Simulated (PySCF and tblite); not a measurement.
Values are calculated unless marked as measured or tabulated.
System: C₆H₃BrOS, numbered as in [CH2:1]=[CH:2][c:3]1[c:4]([Br:5])[c:6](=[S:7])[c:8]1=[O:9].

For the rotation about the C3–C2 bond (torsion C4–C3–C2–C1 from -180° to 0°, rising): electronic barrier 8.40 kcal/mol, zero-point change -0.38 kcal/mol, thermal and entropy terms at 400 K a further 0.59 kcal/mol (symmetry numbers apart). The minimum is Cs, the saddle C1. Level: PBE0/pcSseg-1 + D3(BJ) on GFN2-xTB stationary points, with GFN2-xTB thermal terms. Rates follow Eyring's equation with the number of equivalent paths and no tunnelling. Run with tblite and PySCF.

Problem. How many equivalent paths lead out of the minimum?

Solution. 2: the symmetry number of the minimum is 1, that of the saddle displaced along its mode 1, and the displaced saddle is chiral while the minimum is not, which doubles the count.

Problem. Work out the rate at 400 K.

Solution. ΔG‡ = 8.61 kcal/mol; k_B T/h = 8.3×10¹² s⁻¹; exp(−ΔG‡/RT) = 2×10⁻⁵; times 2 gives k = 3.3×10⁸ s⁻¹. Wigner's tunnelling factor for the 126i cm⁻¹ mode would be 1.01.

Spin–orbit effects of heavy atoms on shieldings are missing.

The calculation behind this (12 atoms in its input) took 2.9 min of wall time on one thread of Arm Neoverse N1, with a peak memory of 0.85 GiB. The host was shared with other jobs, which can slow a run.
